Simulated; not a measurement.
Reactions of CH7NSi (`C[SiH2]N`).

Calculated with an electronic-structure code (gas phase, PBE0-D4/def2-TZVP geometries, no zero-point term in ΔE). CBS: MP2 limit from def2 TZ/QZ plus the TZ coupled-cluster correction, frozen cores. This one scheme is used for every species. DFT in def2-TZVPP. No spin–orbit coupling; open shells (•) take unrestricted orbitals. One conformer a species, not always the lowest.

```csv
reaction,PBE-D4 (kJ/mol)
`C[SiH2]N` + `CBS` → `CBS[SiH2]C` + NH₃,-19
`C[SiH2]N` + `FCS` → `CSCF` + `N[SiH3]`,44
`C[SiH2]N` + `C#CSS` → `C#CSS[SiH2]C` + NH₃,-27
`C[SiH2]N` + `[SiH3]`• → `C[SiH]N`• + SiH₄,-8
```

Question: Give the CCSD(T)/CBS values in the same order. (An estimate is asked.)

Answer: Computed: -13, 46, -20, 0 kJ/mol.

Largest T1 diagnostic: 0.015, for `[SiH3]`•.

Wall-clock times of runs on species here: PBE0-D4/def2-TZVP vibrational analysis (11 runs), 7.5 s to 4.5 min each. They ran on 2 to 4 threads of various AMD EPYC and Arm Neoverse processors (where recorded). Some shared hosts; development build.
